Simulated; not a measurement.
**Nudged elastic band run: BH10NOSi3**

Input file:

```yaml
crystal:
  periodic: [false, false, false]
  atoms:
    - { symbol: B, position_ang: [-1.327482, -1.481047, 1.141516] }
    - { symbol: Si, position_ang: [-0.443862, -0.938398, -0.572132] }
    - { symbol: Si, position_ang: [1.855306, -1.542012, -0.496408] }
    - { symbol: Si, position_ang: [-0.412332, 1.448832, -0.64293] }
    - { symbol: "N", position_ang: [0.482839, 1.914606, 0.798468] }
    - { symbol: O, position_ang: [-2.001184, 2.13329, -0.820368] }
    - { symbol: H, position_ang: [-0.83941, -1.13676, 2.178582] }
    - { symbol: H, position_ang: [-2.341768, -2.108372, 1.185538] }
    - { symbol: H, position_ang: [-1.082285, -1.474104, -1.824523] }
    - { symbol: H, position_ang: [2.054784, -3.009514, -0.757054] }
    - { symbol: H, position_ang: [2.406353, -1.22645, 0.865482] }
    - { symbol: H, position_ang: [2.63847, -0.767116, -1.518534] }
    - { symbol: H, position_ang: [0.275785, 2.019749, -1.840404] }
    - { symbol: H, position_ang: [0.496958, 1.358092, 1.640259] }
    - { symbol: H, position_ang: [0.93517, 2.812801, 0.893201] }
    - { symbol: H, position_ang: [-2.720241, 1.973902, -0.186593] }
basis:
  gaussian: { orbitals: "6-31G" }
hamiltonian:
  xc: b3lyp
  dispersion: d4
neb:
  order_check: false
  images: 5
  f_tol: 0.5
  max_iterations: 12
  final_atoms:
    - { symbol: B, position_ang: [-1.33119387, -1.49397592, 1.19071224] }
    - { symbol: Si, position_ang: [-0.43923228, -0.93985381, -0.51623048] }
    - { symbol: Si, position_ang: [1.85366411, -1.55174461, -0.53856867] }
    - { symbol: Si, position_ang: [-0.41952653, 1.44703415, -0.51731045] }
    - { symbol: "N", position_ang: [0.55379235, 1.95426115, 0.84475092] }
    - { symbol: O, position_ang: [-2.03448702, 2.08375176, -0.37113908] }
    - { symbol: H, position_ang: [-0.80712547, -1.22971027, 2.23247067] }
    - { symbol: H, position_ang: [-2.38712394, -2.04874488, 1.21780871] }
    - { symbol: H, position_ang: [-1.1202986, -1.41669878, -1.77428884] }
    - { symbol: H, position_ang: [2.03460374, -3.01035142, -0.85717735] }
    - { symbol: H, position_ang: [2.45466479, -1.28543737, 0.81159311] }
    - { symbol: H, position_ang: [2.60598309, -0.74880492, -1.56230332] }
    - { symbol: H, position_ang: [0.23284359, 2.02504171, -1.74668921] }
    - { symbol: H, position_ang: [0.49082805, 1.51434846, 1.75057192] }
    - { symbol: H, position_ang: [1.0497638, 2.83322603, 0.85133555] }
    - { symbol: H, position_ang: [-2.76005481, 1.84515771, -0.97143573] }
  initial_path:
    images:
      - { positions_ang: [[-1.327482, -1.481047, 1.141516], [-0.443862, -0.938398, -0.572132], [1.855306, -1.542012, -0.496408], [-0.412332, 1.448832, -0.64293], [0.482839, 1.914606, 0.798468], [-2.001184, 2.13329, -0.820368], [-0.83941, -1.13676, 2.178582], [-2.341768, -2.108372, 1.185538], [-1.082285, -1.474104, -1.824523], [2.054784, -3.009514, -0.757054], [2.406353, -1.22645, 0.865482], [2.63847, -0.767116, -1.518534], [0.275785, 2.019749, -1.840404], [0.496958, 1.358092, 1.640259], [0.93517, 2.812801, 0.893201], [-2.720241, 1.973902, -0.186593]] }
      - { positions_ang: [[-1.27235681, -1.50479171, 1.13616641], [-0.42164698, -0.89249763, -0.54294198], [1.80887052, -1.521059, -0.52548545], [-0.39003245, 1.44687605, -0.56656875], [0.48310933, 1.94210266, 0.86808721], [-2.01638017, 2.08417162, -0.6523502], [-0.8079691, -1.1686881, 2.17950485], [-2.26767443, -2.13460937, 1.13010013], [-1.0858236, -1.40068286, -1.75990972], [1.96634873, -2.989693, -0.70299812], [2.41988292, -1.15369417, 0.79348342], [2.56185389, -0.81811802, -1.59702816], [0.23678, 2.01311809, -1.77436822], [0.27239401, 1.60485026, 1.71075659], [1.12055237, 2.58606442, 0.8538432], [-2.63080723, 1.88414974, -0.50619121]] }
      - { positions_ang: [[-1.21723161, -1.52853641, 1.13081683], [-0.39943197, -0.84659725, -0.51375197], [1.76243505, -1.500106, -0.5545629], [-0.36773291, 1.4449201, -0.49020751], [0.48337966, 1.96959933, 0.93770643], [-2.03157634, 2.03505323, -0.48433239], [-0.77652821, -1.20061621, 2.1804277], [-2.19358086, -2.16084674, 1.07466226], [-1.08936219, -1.32726172, -1.69529645], [1.87791346, -2.969872, -0.64894225], [2.43341284, -1.08093834, 0.72148484], [2.48523779, -0.86912003, -1.67552231], [0.197775, 2.00648718, -1.70833243], [0.04783002, 1.85160853, 1.78125418], [1.30593473, 2.35932785, 0.8144854], [-2.54137345, 1.79439749, -0.82578941]] }
      - { positions_ang: [[-1.16210642, -1.55228112, 1.12546724], [-0.37721695, -0.80069688, -0.48456195], [1.71599957, -1.479153, -0.58364035], [-0.34543336, 1.44296415, -0.41384626], [0.48365, 1.99709599, 1.00732564], [-2.04677251, 1.98593485, -0.31631459], [-0.74508731, -1.23254431, 2.18135055], [-2.11948729, -2.18708411, 1.01922438], [-1.09290079, -1.25384058, -1.63068317], [1.78947818, -2.950051, -0.59488637], [2.44694276, -1.00818251, 0.64948625], [2.40862168, -0.92012205, -1.75401647], [0.15877, 1.99985627, -1.64229665], [-0.17673397, 2.09836679, 1.85175177], [1.4913171, 2.13259127, 0.7751276], [-2.45193968, 1.70464523, -1.14538762]] }
      - { positions_ang: [[-1.2184689, -1.53284605, 1.14721557], [-0.39788873, -0.84708252, -0.49511813], [1.76188775, -1.5033502, -0.56861646], [-0.37013108, 1.44432082, -0.44833432], [0.50703078, 1.98281771, 0.95313407], [-2.04267735, 2.01854049, -0.33458942], [-0.7657667, -1.23159963, 2.19839059], [-2.20869951, -2.14097104, 1.08541916], [-1.10203339, -1.30812665, -1.67855173], [1.8711867, -2.97015114, -0.68231669], [2.44951677, -1.10060079, 0.70352187], [2.47440882, -0.86301634, -1.69011209], [0.18346119, 2.00825142, -1.67709417], [0.0457867, 1.90369402, 1.81802515], [1.34413267, 2.36613619, 0.80053025], [-2.55464472, 1.75148272, -1.08740365]] }
      - { positions_ang: [[-1.27483139, -1.51341098, 1.1689639], [-0.4185605, -0.89346816, -0.5056743], [1.80777593, -1.5275474, -0.55359256], [-0.39482881, 1.44567748, -0.48282239], [0.53041157, 1.96853943, 0.89894249], [-2.03858219, 2.05114612, -0.35286425], [-0.78644608, -1.23065495, 2.21543063], [-2.29791172, -2.09485796, 1.15161394], [-1.11116599, -1.36241272, -1.72642028], [1.95289522, -2.99025128, -0.76974702], [2.45209078, -1.19301908, 0.75755749], [2.54019595, -0.80591063, -1.6262077], [0.20815239, 2.01664656, -1.71189169], [0.26830737, 1.70902124, 1.78429853], [1.19694823, 2.59968111, 0.8259329], [-2.65734976, 1.79832021, -1.02941969]] }
      - { positions_ang: [[-1.33119387, -1.49397592, 1.19071224], [-0.43923228, -0.93985381, -0.51623048], [1.85366411, -1.55174461, -0.53856867], [-0.41952653, 1.44703415, -0.51731045], [0.55379235, 1.95426115, 0.84475092], [-2.03448702, 2.08375176, -0.37113908], [-0.80712547, -1.22971027, 2.23247067], [-2.38712394, -2.04874488, 1.21780871], [-1.1202986, -1.41669878, -1.77428884], [2.03460374, -3.01035142, -0.85717735], [2.45466479, -1.28543737, 0.81159311], [2.60598309, -0.74880492, -1.56230332], [0.23284359, 2.02504171, -1.74668921], [0.49082805, 1.51434846, 1.75057192], [1.0497638, 2.83322603, 0.85133555], [-2.76005481, 1.84515771, -0.97143573]] }
```

Command:

```bash
$ dft run input.yaml --threads 1 --pin off --max-ram 2048MiB --backend cpu --events-out ev --progress --plain --runs-dir out
```

Output, in part (warnings, iteration lines, the closing report on the highest movable image, with atoms numbered from 0):

```
NEB end point (image 0): max|allowed force component| = 7.912e-3 eV/Å (the criterion of neb.relax_end_points is 1.000e-1)
NEB end point (image 6): max|allowed force component| = 1.094e-2 eV/Å (the criterion of neb.relax_end_points is 1.000e-1)
NEB iter   1: max|band force component| = 4.841e1 eV/Å  barrier→ = 6.3753 eV  barrier← = 6.3124 eV  Δτ_max = 0.2000 Å  (190 SCF iters)
NEB iter   2: max|band force component| = 2.994e0 eV/Å  barrier→ = 0.4754 eV  barrier← = 0.4124 eV  Δτ_max = 0.2000 Å  (162 SCF iters)
NEB iter   3: max|band force component| = 2.083e0 eV/Å  barrier→ = 0.3454 eV  barrier← = 0.2825 eV  Δτ_max = 0.1973 Å  (151 SCF iters)
NEB iter   4: max|band force component| = 1.299e0 eV/Å  barrier→ = 0.1537 eV  barrier← = 0.0908 eV  Δτ_max = 0.1984 Å  (148 SCF iters)
NEB iter   5: max|band force component| = 6.170e-1 eV/Å  barrier→ = 0.1143 eV  barrier← = 0.0514 eV  Δτ_max = 0.1985 Å  (151 SCF iters)
NEB iter   6: max|band force component| = 7.785e-1 eV/Å  barrier→ = 0.0911 eV  barrier← = 0.0282 eV  Δτ_max = 0.1959 Å  (151 SCF iters)
NEB iter   7: max|band force component| = 7.040e-1 eV/Å  barrier→ = 0.0987 eV  barrier← = 0.0358 eV  Δτ_max = 0.2000 Å  (147 SCF iters)
NEB iter   8: max|band force component| = 2.434e-1 eV/Å  barrier→ = 0.0700 eV  barrier← = 0.0070 eV  CI = image 2  Δτ_max = 0.0000 Å  (292 SCF iters)
Total energy: -28007.17554398 eV, -1029.2447172958 hartree
Atom 0 at    -1.311836    -1.421930     1.171446 Å, force     0.042070    -0.053002    -0.005106 eV/Å
Atom 1 at    -0.434313    -0.900597    -0.554647 Å, force    -0.144911    -0.062167    -0.035635 eV/Å
Atom 2 at     1.843636    -1.555738    -0.531352 Å, force     0.062882     0.092373     0.069240 eV/Å
Atom 3 at    -0.383122     1.473806    -0.609324 Å, force     0.008957     0.200557     0.155229 eV/Å
Atom 4 at     0.492641     1.891874     0.851935 Å, force     0.101027    -0.058583    -0.164807 eV/Å
Atom 5 at    -1.959212     2.212147    -0.649887 Å, force     0.068825    -0.089420    -0.236311 eV/Å
Atom 6 at    -0.845737    -1.051413     2.208424 Å, force     0.012673     0.016395    -0.007720 eV/Å
Atom 7 at    -2.295812    -2.093360     1.213542 Å, force    -0.051917     0.002288     0.010664 eV/Å
Atom 8 at    -1.122508    -1.418520    -1.788100 Å, force     0.000277    -0.043413    -0.020877 eV/Å
Atom 9 at     2.021239    -3.029890    -0.755230 Å, force    -0.014571    -0.018847    -0.023277 eV/Å
Atom 10 at     2.435178    -1.202819     0.804643 Å, force    -0.007454    -0.023713    -0.013515 eV/Å
Atom 11 at     2.591705    -0.799159    -1.589802 Å, force     0.036172    -0.023487    -0.035202 eV/Å
Atom 12 at     0.348864     2.057684    -1.783713 Å, force    -0.061827     0.012640     0.056807 eV/Å
Atom 13 at     0.485875     1.302464     1.667832 Å, force    -0.007276     0.005829     0.132423 eV/Å
Atom 14 at     0.896484     2.803515     0.996954 Å, force     0.064912     0.056540     0.057630 eV/Å
Atom 15 at    -2.785978     1.709437    -0.608620 Å, force    -0.109839    -0.013990     0.060458 eV/Å
Dipole moment:     0.025692    -0.253890     0.221932 e Å
```

It converged. The threshold of 0.5 eV/Å is loose, so the images may lie well off the minimum-energy path. The top lies less than 8 meV above the higher end, about what the thresholds resolve: that end is a shoulder or a very shallow well. The order of the stationary point at the top wasn't checked. Limits of this set-up: no polarisation functions.

Final band (atoms are numbered from 1 in the order of the input):

```csv
image,path coordinate (Å),energy (eV),height of N5 over the plane of its neighbours (Å)
0,0.00,0.000,-0.04
1,0.40,0.009,-0.06
2,0.79,0.070,-0.06
3,1.02,0.068,-0.09
4,1.24,0.067,-0.09
5,1.45,0.065,-0.09
6,1.67,0.063,-0.08
```

The run took 5.6 min on 1 thread of Arm Neoverse V2, on a shared host, peak memory 0.22 GiB.
